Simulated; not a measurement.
Values are calculated unless marked as measured or tabulated.
All-electron atom: I IV in [Kr] 4d10 5s2 5p2. Code: a radial shooting solver on a logarithmic mesh with Libxc functionals. Model: Dirac Kohn-Sham, AM05, spin-unpolarised, spherical densities, finite nucleus; open shells fill j = l - 1/2 first; Fermi nuclear charge, rms radius 4.75 fm.

Normalised radial functions P(r) = r R(r) (large component), r in bohr:

r           4s1/2    4d3/2    4d5/2
0.002528   0.1395   0.0001   0.0000
0.003864   0.1906   0.0002   0.0001
0.005904   0.2488   0.0005   0.0004
0.009021   0.3009   0.0016   0.0013
0.01379    0.3167   0.0050   0.0042
0.02106    0.2457   0.0148   0.0132
0.03193    0.0412   0.0413   0.0379
0.04879   -0.2850   0.1079   0.1015
0.07456   -0.5169   0.2473   0.2372
0.1139    -0.2719   0.4633   0.4514
0.1741     0.4663   0.6264   0.6205
0.266      0.7352   0.4279   0.4382
0.4065    -0.2899  -0.2931  -0.2685
0.6162    -1.3253  -1.0244  -1.0059
0.9416    -0.9943  -1.0639  -1.0666
1.439     -0.2604  -0.5449  -0.5572
2.199     -0.0208  -0.1342  -0.1408
3.36      -0.0003  -0.0120  -0.0130
5.134     0.0000  -0.0002  -0.0003

4s1/2: eigenvalue -211.87 eV, 3 radial nodes at r = 0.0339, 0.135, 0.372 bohr, <r> = 0.740 bohr, 90 % of the charge inside 1.07 bohr. 4d3/2: eigenvalue -82.914 eV, 1 radial node at r = 0.351 bohr, <r> = 0.910 bohr, 90 % of the charge inside 1.39 bohr. 4d5/2: eigenvalue -81.179 eV, 1 radial node at r = 0.355 bohr, <r> = 0.921 bohr, 90 % of the charge inside 1.40 bohr.

Time and hardware: the run behind this took 0.09 s on one thread (processor not recorded).
